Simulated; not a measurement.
CH6BFGe (`FB[CH2][GeH3]`), relaxed with RKS PBE0-D4/def2-TZVP in the Gaussian-basis code of the program from a PBE-D4/def2-SVP geometry. The force threshold is 0.005 eV/Å; the program also tests the step.

Total charge 0; spin multiplicity 1.

Start:

```xyz
10

F    -2.209    0.608   -0.966
B    -0.878    0.648   -1.122
C     0.047    0.840    0.108
Ge    0.626   -0.965    0.725
H    -0.466    0.474   -2.261
H    -0.452    1.320    0.975
H     0.987    1.372   -0.141
H     1.455   -1.668   -0.381
H     1.504   -0.795    1.994
H    -0.613   -1.833    1.069
```

```csv
step,energy (eV),largest force (eV/Å),largest move (Å)
1,-61037.4774,0.515,0.000
2,-61037.5021,0.187,0.018
3 (rejected),-61037.4993,0.343,0.026
4,-61037.5045,0.024,0.011
5,-61037.5045,0.023,0.008
6,-61037.5046,0.015,0.004
7,-61037.5047,0.013,0.015
8,-61037.5048,0.014,0.021
9,-61037.5048,0.010,0.013
10,-61037.5048,0.019,0.009
11,-61037.5049,0.015,0.004
12,-61037.5049,0.003,0.004
```

End:

```xyz
10

F    -2.177    0.564   -0.989
B    -0.858    0.651   -1.130
C     0.037    0.826    0.110
Ge    0.619   -0.961    0.728
H    -0.433    0.535   -2.248
H    -0.475    1.289    0.956
H     0.961    1.363   -0.112
H     1.386   -1.685   -0.390
H     1.543   -0.781    1.942
H    -0.603   -1.801    1.132
```

Hardware: 4 threads of a server CPU on a shared host. Wall time 51 s, peak host memory 0.45 GiB.

Hardware for the timed run behind this: 4 threads of virtual AMD Turin. The machine was shared, and the program was a development build.
